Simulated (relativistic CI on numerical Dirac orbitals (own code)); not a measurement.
Radial Dirac CI calculation of Sg I.

Command:

```sh
python run_levels.py task.json out
```

Input:

```
atom Sg  Z=106  charge=0  electrons=106
nucleus A=269  rms_radius_fm=5.9666
hamiltonian dirac-coulomb  breit=on  qed=on  c_scale=1
orbitals kli  potential=per-configuration
slater_scale 1
correlation none
mixing on
grid step=0.0125 r_max=323.6
scf mixing=0.4 start=green max_iterations=150 tolerance=2e-08 node_fill=0
configurations
  [Rn] 5f14 6d4 7s2
  [Rn] 5f14 6d3 7s2 7p
end
```

Output:

```
SCF 1: [Rn] 5f14 6d4 7s2
 iter      energy (Ha)   residual   last orbital (Ha)
    1    -40692.749228   2.50e+00     -0.53666
    2    -40719.573384   1.11e+00     -0.28926
    3    -40722.579010   5.73e-01     -0.34365
    4    -40723.612437   7.24e-02     -0.38556
    5    -40723.632435   1.03e-02     -0.38799
    6    -40723.633634   2.28e-03     -0.38965
    7    -40723.633815   6.38e-04     -0.39003
    8    -40723.633976   4.41e-05     -0.39005
    9    -40723.633978   2.42e-05     -0.39010
   10    -40723.633979   2.70e-06     -0.39011
   11    -40723.633979   8.13e-07     -0.39011
   12    -40723.633979   2.08e-08     -0.39011
   13    -40723.633979   1.37e-08     -0.39011
SCF 2: [Rn] 5f14 6d3 7s2 7p
 iter      energy (Ha)   residual   last orbital (Ha)
    1    -40693.678393   2.49e+00     -0.16659
    2    -40719.491146   1.11e+00     -0.12076
    3    -40722.593467   5.49e-01     -0.13410
    4    -40723.543205   6.59e-02     -0.14502
    5    -40723.558131   1.16e-02     -0.14223
    6    -40723.560719   8.12e-03     -0.14323
    7    -40723.560023   4.48e-03     -0.14264
    8    -40723.560616   1.18e-03     -0.14277
    9    -40723.560558   3.22e-04     -0.14272
   10    -40723.560531   3.33e-06     -0.14272
   11    -40723.560531   4.11e-07     -0.14272
   12    -40723.560531   1.67e-08     -0.14272
orbital energies (Ha): 5f5/2 -1.3056  5f7/2 -1.1714  6s -3.4476  6p1/2 -2.3503  6p3/2 -1.4266  7s -0.3901  6d3/2 -0.3049  6d5/2 -0.2546
configuration averages (Ha): Dirac-Coulomb, Breit, QED
  6d4                         -40723.633979   64.077609   46.131090
  6d3 7p                      -40723.560531   64.078284   46.131583
levels: no., configuration, term, J, E (cm-1), weight
   1 6d4                    5D   0                0.0  0.70
   2 6d4                    5D   1             2403.5  0.86
   3 6d3 7p                 5G*  2             4931.1  0.70
   4 6d4                    5D   2             4958.3  0.92
   5 6d4                    5D   3             7246.0  0.88
   6 6d4                    5D   4             9011.9  0.69
   7 6d3 7p                 5G*  3            10463.7  0.77
   8 6d3 7p                 3D*  1            11196.0  0.47
   9 6d3 7p                 3D*  2            13059.3  0.35
  10 6d4                    3P   0            13090.8  0.56
  11 6d4                    3H   4            13956.7  0.61
  12 6d3 7p                 5G*  4            15055.6  0.53
  13 6d4                    3G   3            16918.6  0.65
  14 6d4                    3H   5            17489.6  0.79
lowest total energy -40613.542278 Ha
end: converged
```

Against the reference input this run has: node fill of the KLI weights 0. The reference run ends at -40613.570166 Ha with Breit and QED terms.

With so few configurations and no correlation, terms lie too far apart (by 10 to 50 % or more near neutrality), their order can be wrong, and levels of other configurations are missing. Terms and fine structure of an open d or f shell near neutrality can be off by tens of per cent either way.
